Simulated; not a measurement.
Reaction (hydrogenolysis of the Si–C bond): `C[SiH](Cl)Br` + H₂ → `Cl[SiH2]Br` + CH₄

Isolated molecules relaxed with PBE0-D4/def2-TZVP; ΔE leaves out vibrations. CBS: MP2 limit from def2 TZ/QZ plus the TZ coupled-cluster correction, frozen cores. This one scheme is used for every species. DFT in def2-TZVPP. For Br outer-core shells are correlated without core-valence functions, which leaves a few kJ/mol of doubt a bond. Scalar relativity is left out up to krypton.

`C[SiH](Cl)Br`:

Z-matrix (Å, degrees):
```
C
Si 1 1.848
H 1 1.092 2 110.1
H 1 1.092 2 110.4 3 120.0
H 1 1.093 2 110.0 3 -120.0
Cl 2 2.049 1 109.8 3 179.9
Br 2 2.216 1 109.8 3 -60.3
H 2 1.478 1 113.5 3 59.6
```

H₂:

```xyz
2

H     0.301   -0.108    0.192
H    -0.301    0.108   -0.192
```

`Cl[SiH2]Br`:

Cartesian coordinates in Å:
```
Cl 1.400 -0.500 1.307
Si -0.145 -0.026 0.061
Br 0.622 0.745 -1.858
H -0.953 1.032 0.698
H -0.923 -1.251 -0.208
```

CH₄:

Z-matrix (Å, degrees):
```
C
H 1 1.090
H 1 1.090 2 109.5
H 1 1.090 2 109.5 3 -120.0
H 1 1.090 2 109.5 3 120.0
```

```json
{"species": "`C[SiH](Cl)Br`", "BLYP energy (Eh)": "-3364.50340"}
{"species": "H₂", "BLYP energy (Eh)": "-1.16959"}
{"species": "`Cl[SiH2]Br`", "BLYP energy (Eh)": "-3325.18064"}
{"species": "CH₄", "BLYP energy (Eh)": "-40.50161"}
```

**Question.** Work out ΔE.

**Answer.** ΔE = (-3325.18064) + (-40.50161) − (-3364.50340) − (-1.16959) = -0.00926 Eh = -0.25 eV. CCSD(T)/CBS gives -0.11 eV.

Largest T1 diagnostic among the species: 0.008.

In def2-TZVPP, CCSD(T) changes the Hartree–Fock value by +0.23 eV (the triples alone add +0.04 eV) and MP2 changes it by +0.29 eV. The D4 term adds +0.11 eV with B3LYP and +0.06 eV with PBE0; it sums over pairs of atoms, weighted by their polarisabilities, and B3LYP, whose exchange is more repulsive, gets the larger term. At CCSD(T), def2-SVP lies −0.15 eV from the extrapolated value and def2-TZVPP −0.03 eV.

B3LYP here is the variant with VWN-RPA as its local correlation; programs differ in this.

Wall times of runs on species here (2 to 8 atoms): CCSD(T)/def2-SVP single point (4 runs), 0.1 to 2.7 s each; PBE0-D4/def2-TZVPP single point (4 runs), 0.05 to 2.4 s each; CCSD(T)/def2-TZVPP single point (4 runs), 0.1 to 57 s each; PBE0-D4/def2-TZVP relaxation (4 runs), 0.15 to 18 s each; PBE0-D4/def2-TZVP vibrational analysis (4 runs), 0.15 to 94 s each. They ran on 2 to 4 threads of Intel Xeon Platinum 8488C (where recorded). Some hosts were shared, so the times are rough. The program was a development build.
